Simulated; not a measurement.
Results of a calculation; reference values are marked as such.
The gallium ion Ga+, 30 electrons, occupied as [Ar] 3d9 4s2 5s1 (not the ground configuration). Code: a radial shooting solver on a logarithmic mesh with Libxc functionals. Model: Dirac Kohn-Sham, BLYP, spin-unpolarised, spherical densities, finite nucleus; open shells fill j = l - 1/2 first; Fermi nuclear charge, rms radius 3.9973 fm.

Normalised radial functions P(r) = r R(r) (large component), r in bohr:

```
   r/bohr * 3d5/2 (the largest magnitude, 1.12, reaches the edge; | marks zero)
 0.008062 *
  0.01084 *
  0.01457 *
  0.01944 *
  0.02613 *
  0.03513 |*
  0.04686 |*
    0.063 |  *
  0.08471 |    *
    0.113 |        *
   0.1519 |               *
   0.2026 |                         *
   0.2724 |                                     *
   0.3662 |                                                *
   0.4884 |                                                      *
   0.6567 |                                                    *
   0.8829 |                                          *
    1.178 |                             *
    1.583 |                *
    2.129 |       *
    2.839 |  *
    3.817 |*
    5.091 *
    6.844 *
    9.202 *
    12.27 *
     16.5 *
```

3d5/2: eigenvalue -41.276 eV, 0 radial nodes, <r> = 0.764 bohr, 90 % of the charge inside 1.29 bohr.

Cost: the calculation behind this took 0.12 s of wall time on one thread (processor not recorded).
